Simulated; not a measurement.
Reactions of `[GeH3][C]1=CC1`.

Calculated with an electronic-structure code (gas phase, PBE0-D4/def2-TZVP geometries, no zero-point term in ΔE). CCSD(T)/CBS adds triple-zeta CCSD(T) − MP2 to the extrapolated MP2 energy (def2 sets, frozen cores). This one scheme is used for every species. Functionals use def2-TZVPP. Elements past krypton have def2 core potentials. For Ge, I, Se outer-core shells are correlated without core-valence functions, which leaves a few kJ/mol of doubt a bond. Scalar relativity is left out up to krypton. Each species was taken in one conformer, which may not be the lowest.

```
                                                        reaction  PBE0-D4 (kcal/mol)  B2PLYP (kcal/mol)
       `[GeH3][C]1=CC1` + `OC(O)F` → `OC(F)[O][GeH3]` + `C1=CC1`                -4.4               -6.1
                        `[GeH3][C]1=CC1` + HI → `IC1=CC1` + GeH₄                10.2               10.3
                `[GeH3][C]1=CC1` + HCl → `[Cl][GeH3]` + `C1=CC1`               -14.9              -15.2
                       `[GeH3][C]1=CC1` + H₂S → `SC1=CC1` + GeH₄                 5.9                7.4
     `[GeH3][C]1=CC1` + `NB(O)Cl` → `NB(Cl)[O][GeH3]` + `C1=CC1`                -0.5               -2.2
`[GeH3][C]1=CC1` + `[GeH3][SeH]` → `[GeH3][Se][GeH3]` + `C1=CC1`               -13.4              -12.2
      `[GeH3][C]1=CC1` + `NB(O)F` → `OB(F)[NH][GeH3]` + `C1=CC1`                -0.1               -0.9
```

Give the CCSD(T)/CBS values in the same order. (An estimate is asked.)

Computed: -5.3, 10.8, -13.8, 9.1, -1.7, -12.8, -1.0 kcal/mol.

Largest T1 diagnostic: 0.012, for `OC(F)[O][GeH3]`.

Wall-clock times of runs on species here (2 to 10 atoms): PBE0-D4/def2-TZVPP single point (17 runs), 0.2 to 3.4 s each; PBE0-D4/def2-TZVP relaxation (17 runs), 0.6 to 54 s each; CCSD(T)/def2-TZVPP single point (17 runs), 0.25 s to 4.3 min each; PBE0-D4/def2-TZVP vibrational analysis (14 runs), 1.5 s to 2.4 min each. They ran on 2 to 4 threads of various AMD EPYC and Arm Neoverse processors (where recorded). Some hosts were shared, and the program was a development build.
